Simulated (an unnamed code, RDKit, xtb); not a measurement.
Species: sum formula H₂SiO₂F₂, net charge 0, singlet state. SMILES: O[Si](O)(F)F

Atoms: O1, Si2, O3, F4, F5, H6, H7. Bonds: O1-Si2, O1-H6, Si2-O3, Si2-F4, Si2-F5, O3-H7.

Optimised bond lengths (Å) and angles (degrees) at several levels: MMFF94 with RDKit; GFN1-xTB with xtb; HF/def2-TZVP with the unnamed code; PBE/def2-TZVP with the unnamed code; B3LYP-D3(BJ)/def2-TZVP with the unnamed code.

| coordinate | MMFF94 | GFN1-xTB | HF/def2-TZVP | PBE/def2-TZVP | B3LYP-D3(BJ)/def2-TZVP |
|---|---|---|---|---|---|
| O1-Si2 | 1.643 | 1.589 | 1.592 | 1.627 | 1.613 |
| O1-H6 | 0.967 | 0.943 | 0.940 | 0.969 | 0.960 |
| Si2-O3 | 1.646 | 1.587 | 1.599 | 1.635 | 1.621 |
| Si2-F4 | 1.595 | 1.588 | 1.560 | 1.602 | 1.588 |
| Si2-F5 | 1.594 | 1.588 | 1.554 | 1.593 | 1.580 |
| Si2-O1-H6 | 113.4 | 167.4 | 121.8 | 117.1 | 119.4 |
| O1-Si2-O3 | 109.9 | 112.0 | 110.2 | 109.9 | 110.0 |
| O1-Si2-F4 | 109.1 | 109.8 | 111.8 | 112.5 | 112.2 |
| O1-Si2-F5 | 110.5 | 109.7 | 108.0 | 106.6 | 107.1 |
| O3-Si2-F4 | 108.2 | 109.7 | 109.4 | 109.5 | 109.5 |
